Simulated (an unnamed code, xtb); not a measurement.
One start, two levels: H7Si3 (intended: SMILES [SiH2][SiH2][SiH3]), torsions set: Si1-Si2-Si3-H8 = 120 deg, H4-Si1-Si2-Si3 = 0 deg.

```xyz
10

Si    -1.3377     1.7278     0.2443
Si    -0.3001    -0.2138     0.8296
Si     1.3430    -0.9505    -0.6171
H     -0.9745     2.4542    -0.9781
H     -2.7940     1.8472     0.3280
H      0.2455    -0.2530     2.2057
H     -1.3840    -1.2169     0.8931
H      2.6592    -1.0612     0.0162
H      1.5127    -0.0577    -1.7658
H      1.0298    -2.2763    -1.1557
```
Charge 0, spin multiplicity 2.

With GFN2-xTB (xtb) the first stationary point (saddle of unresolved order (runs that reach this point disagree; here 69i, 33i cm⁻¹); C1) lies 0.037 eV below the start; after following the imaginary mode down by a further 0.004 eV, the intended bonds are there; point group C1.

Question: What does B3LYP (VWN5)/def2-TZVP, unrestricted as run in the unnamed code give from the same start?

Answer: The same connectivity: the first stationary point (minimum) lies 0.199 eV below the start; the intended bonds are there; point group C1.
Bond lengths (Å): Si1–Si2 2.340, Si1–H4 1.486, Si1–H5 1.487, Si2–Si3 2.352, Si2–H6 1.486, Si2–H7 1.490, Si3–H8 1.484, Si3–H9 1.484, Si3–H10 1.484; angles (°): Si2–Si1–H4 114.0, Si2–Si1–H5 114.7, H4–Si1–H5 109.5, Si1–Si2–Si3 111.1, Si1–Si2–H6 107.9, Si1–Si2–H7 111.6, Si3–Si2–H6 109.4, Si3–Si2–H7 109.2, H6–Si2–H7 107.5, Si2–Si3–H8 110.2, Si2–Si3–H9 110.2, Si2–Si3–H10 110.5, H8–Si3–H9 108.6, H8–Si3–H10 108.7 (the first ones only). GFN2-xTB: This xTB method has no spin polarisation; the multiplicity only sets the occupations.
B3LYP (VWN5): <S²> = 0.75. Bonds are judged by distance (1.2 times the sum of covalent radii, 1.32 for bridging hydrogen, 1.5 where pieces are held stiffly; atoms across a flat four-ring of two O, N, S or halogen bridges, and doubly bridged s-block atoms, are not joined).
